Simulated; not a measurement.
Ti3+, 19 electrons, occupied as [Ar] 4f1 (not the ground configuration). Calculated with a radial shooting solver on a logarithmic mesh with Libxc functionals: scalar-relativistic Kohn-Sham, MS2 meta-GGA, spin-polarised, spherical densities, finite nucleus; open shells are filled with parallel spins first; meta-GGA in the generalised Kohn-Sham scheme; Fermi nuclear charge, rms radius 3.5921 fm.

Unscreened Slater integrals over Kohn-Sham orbitals (hartree). They are taken over the spin-up orbitals. Empty in this configuration: 3d.

integral,value
"F0(4f,4f)",0.20894
"F2(4f,4f)",0.11580
"F4(4f,4f)",0.077153
"F6(4f,4f)",0.057030
"F0(4f,3p)",0.26179
"F2(4f,3p)",0.032879
"G2(4f,3p)",0.0075270
"G4(4f,3p)",0.0048661
"F0(4f,3s)",0.26195
"G3(4f,3s)",0.0044626
"F0(4f,2p)",0.26237
"F2(4f,2p)",0.0030670
"G2(4f,2p)",4.3259e-05
"G4(4f,2p)",2.7600e-05
"F0(4f,3d)",0.26109
"F2(4f,3d)",0.040641
"F4(4f,3d)",0.015262
"G1(4f,3d)",0.019415
"G3(4f,3d)",0.011153
"G5(4f,3d)",0.0076454
"F0(3p,3p)",0.87658
"F2(3p,3p)",0.44549
"F0(3p,3s)",0.89884
"G1(3p,3s)",0.60190
"F0(3p,2p)",1.1827
"F2(3p,2p)",0.23328
"G0(3p,2p)",0.091869
"G2(3p,2p)",0.095213
"F0(3p,3d)",0.82513
"F2(3p,3d)",0.40274
"G1(3p,3d)",0.49837
"G3(3p,3d)",0.30622
"F0(3s,3s)",0.92331
"F0(3s,2p)",1.2205
"G1(3s,2p)",0.099552
"F0(3s,3d)",0.84536
"G2(3s,3d)",0.38465
"F0(2p,2p)",3.1566
"F2(2p,2p)",1.4816
"F0(2p,3d)",1.0648
"F2(2p,3d)",0.19912
"G1(2p,3d)",0.14224
"G3(2p,3d)",0.080509
"F0(3d,3d)",0.78412
"F2(3d,3d)",0.37770
"F4(3d,3d)",0.23818

Derived for the open shells (J is the average intra-shell exchange parameter used in DFT+U). 4f: F4/F2 = 0.666, F6/F2 = 0.492, J = (286 F2 + 195 F4 + 250 F6)/6435 = 0.009700 hartree.

Run time: the run behind this took 0.15 s (wall time) on one thread (processor not recorded).
